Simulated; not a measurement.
Which level was it?

C16H21B has 38 atoms, charge 0, and is taken as a singlet. SMILES: `C=C(C)[C@]12C[C@](B3/C=C\C=C/[C@H](C)/C=C\3)(C1)C2`. The shape is that of a GFN2-xTB optimisation. This is one conformer, not always the lowest.

```xyz
38

C    -4.7117    1.1102    1.1197
C    -4.1805    0.3898    0.1431
C    -4.9953   -0.2495   -0.9406
C    -2.7191    0.1622    0.0504
C    -1.6307    0.6261    1.0295
C    -0.8602   -0.1371   -0.0897
B     0.6989   -0.3443   -0.1302
C     1.2453   -1.4848    0.7539
C     2.4010   -2.1847    0.6946
C     3.5942   -1.9211   -0.0668
C     4.1709   -0.7332   -0.2787
C     3.6300    0.5694    0.2175
C     4.7297    1.5783    0.5266
C     2.7597    0.9888   -0.9300
C     1.4979    0.5743   -1.0794
C    -1.9912   -1.1959    0.0065
C    -1.7795    0.6109   -1.0878
H    -4.1024    1.5572    1.8865
H    -5.7731    1.2808    1.1897
H    -4.6729    0.1154   -1.9152
H    -4.8535   -1.3298   -0.9259
H    -6.0525   -0.0313   -0.8144
H    -1.4454    1.6967    1.0934
H    -1.6289    0.1708    2.0180
H     0.5152   -1.9128    1.4375
H     2.4638   -3.1100    1.2643
H     4.1123   -2.8074   -0.4166
H     5.0874   -0.6799   -0.8516
H     3.0109    0.3938    1.1012
H     5.3468    1.7580   -0.3519
H     5.3683    1.2090    1.3262
H     4.2944    2.5241    0.8418
H     3.2382    1.6267   -1.6647
H     0.9654    0.9651   -1.9411
H    -2.0367   -1.7973    0.9126
H    -2.1453   -1.8141   -0.8763
H    -1.6279    1.6838   -1.1921
H    -1.9237    0.1417   -2.0597
```

Orbital energies are those of the mean-field step.

A calculation with the program gave:

```
total energy  : -644.9632 Eh
HOMO energy   : -8.55 eV
LUMO energy   : 2.32 eV
HOMO–LUMO gap : 10.87 eV
```

Q: Which of these levels gave the numbers?
A. MP2/6-31G* (Cartesian functions)
B. MP2/STO-3G
C. MP2/6-31G** (Cartesian functions)
D. MP2/ANO-RCC-VDZP (sfX2C)

A: C. The others give -644.7916 Eh (MP2/6-31G* (Cartesian functions)), -635.8669 Eh (MP2/STO-3G), -645.4186 Eh (MP2/ANO-RCC-VDZP (sfX2C)).

Run times: 4 timed runs behind this (inputs of 38 atoms) took 1.1 to 69 s of wall time each, on 8 threads of Intel Xeon Platinum 8488C (Sapphire Rapids). Launch command of the longest: `dft run run.yaml --threads 8 --pin off --max-ram 17400MiB --events-out events.jsonl --progress --plain --runs-dir runs`. The hosts were shared, so the times are rough. The program was a development build.
